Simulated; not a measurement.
Reactions of CH₄AlBrO₂, SMILES `C[O][Al]([OH])[Br]`.

Program: an electronic-structure code. Geometries: PBE0-D4/def2-TZVP. ΔE: electronic, gas phase. CCSD(T)/CBS is the MP2 limit (def2-TZVPP, def2-QZVPP) plus CCSD(T) − MP2 in def2-TZVPP, frozen cores. This one scheme is used for every species. Triplets are unrestricted, without spin–orbit coupling. Elements past krypton have def2 core potentials. For Br, Hf outer-core shells are correlated without core-valence functions, which leaves a few kJ/mol of doubt a bond. Scalar relativity is left out up to krypton. Each species was taken in one conformer, which may not be the lowest.

| reaction | CCSD(T)/def2-SVP (eV) | CCSD(T)/CBS(def2) (eV) |
| --- | --- | --- |
| `C[O][Al]([OH])[Br]` → `[CH2]` (triplet) + `[OH][Al]([OH])[Br]` | 3.84 | 3.88 |
| `C[O][Al]([OH])[Br]` + HCl → `C[O][Al]([OH])[Cl]` + HBr | -0.03 | 0.02 |
| `C[O][Al]([OH])[Br]` + H₂O → `[OH][Al]([OH])[Br]` + CH₃OH | 0.00 | 0.00 |
| `C[O][Al]([OH])[Br]` + `Cl[CH2][ZnH]` → `C[O][AlH][Br]` + `[OH][Zn][CH2]Cl` | 0.90 | 0.83 |
| `C[O][Al]([OH])[Br]` + `F[SiH3]` → `C[O][Al]([OH])[F]` + `[SiH3]Br` | 0.12 | 0.18 |
| `C[O][Al]([OH])[Br]` + HBr → `[OH][Al]([Br])[Br]` + CH₃OH | -0.20 | -0.28 |
| `C[O][Al]([OH])[Br]` + `[OH][Hf]([F])([F])[F]` → `C[O][Al]([OH])[OH]` + `[F][Hf]([F])([F])[Br]` | 0.20 | 0.04 |
| `C[O][Al]([OH])[Br]` + `CC[NH][AlH2]` → `CC[N](C)[AlH2]` + `[OH][Al]([OH])[Br]` | -0.18 | -0.28 |
| `C[O][Al]([OH])[Br]` + H–F → `[OH][Al]([F])[Br]` + CH₃OH | -0.51 | -0.47 |
| `C[O][Al]([OH])[Br]` + silanol → `C[O][Al]([OH])[O][SiH3]` + HBr | -0.09 | 0.05 |

Largest T1 diagnostic: 0.016, for `[OH][Hf]([F])([F])[F]`.

Wall-clock times of runs on species here (2 to 15 atoms): PBE0-D4/def2-TZVPP single point (24 runs), 0.15 to 4.5 s each on 2 to 4 threads, plus one NVIDIA H100 GPU for one of the runs; PBE0-D4/def2-TZVP vibrational analysis (24 runs), 0.8 s to 4 min each on 2 to 4 threads, plus one NVIDIA H100 GPU for one of the runs. They ran on various AMD EPYC, Arm Neoverse and Intel Xeon processors (where recorded). Some hosts and some GPUs were shared, and the program was a development build.
